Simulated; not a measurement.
**Ligand exchange through a proton shuttle**

Start structure (BH$_{5}$O$_{2}$F$_{2}$, closed shell), relaxed at PBE0-D4/def2-TZVP:

B1  (-0.864, -0.182, -0.915)
H2  (-2.034, -0.321, -1.170)
F3  (-0.196, -1.365, -0.598)
F4  (-0.121, 0.601, -1.746)
H5  (0.110, 0.551, 0.844)
O6  (-0.829, 0.658, 0.496)
H7  (1.470, -0.750, 0.390)
O8  (1.616, -0.005, 0.992)
H9  (-1.440, 0.270, 1.132)
H10  (2.288, 0.543, 0.575)
(Å)

The step: BHF₂ ([F][BH][F]) + H₂O + H₂O → BHOF₂ ([OH][B]([F])[F]) + H₂O + H₂; bonds formed: H2–H7, H5–O8; dative contacts that become bonds: B1–O6; bonds broken: B1–H2, H5–O6, H7–O8. Basis: def2-TZVPP and def2-QZVPP; cores frozen in the correlated methods. Extrapolation: Hartree–Fock as exp(−7.88 √X), correlation as X^−2.97. Energies below are by CCSD(T) at an estimated basis limit (MP2 extrapolated from triple and quadruple zeta, plus CCSD(T) − MP2 in triple zeta).

(1) What are the electronic barrier and the energy of the step, from the start structure to the end structure? (An estimate is asked for; the value comes from the calculation.)

No T1 diagnostic of these runs exceeds 0.012.

Answers

(1) By the calculation: Barrier 23.84 kcal/mol; step energy -9.89 kcal/mol (downhill); reverse barrier, their difference, 33.74 kcal/mol. Barrier and step energy count from the start structure, the reverse barrier from the end structure.

The saddle point: One imaginary mode of 920i cm⁻¹.
```csv
pair,start (Å),saddle (Å),end (Å)
B1–O6,1.64,1.48,1.35
H2–H7,3.86,1.06,0.75
H5–O8,1.61,1.06,0.96
B1–H2,1.21,1.37,2.93
H5–O6,1.01,1.43,2.08
H7–O8,0.97,1.17,2.56
```

Zero-point energy (harmonic, PBE0-D4): ZPE is 44.17 kcal/mol at the start and 41.07 kcal/mol at the saddle, so the barrier goes from 23.84 to 20.74 kcal/mol.

The step is the kind of ligand exchange by which a precursor binds to a hydroxyl group, or is hydrolysed, in atomic layer deposition of oxides.

Labels in which every atom is bracketed show which atoms are joined, not bond orders.

For scale, one of the runs: CCSD(T)/def2-TZVPP, 225 basis functions, launched by `dft run in.yaml --threads 4 --pin off --events-out ev --progress --plain --max-ram 9574MiB`. Hardware: 4 CPU threads of an Arm Neoverse N1, shared host. Wall time 3.6 min; peak host memory 4.2 GiB.
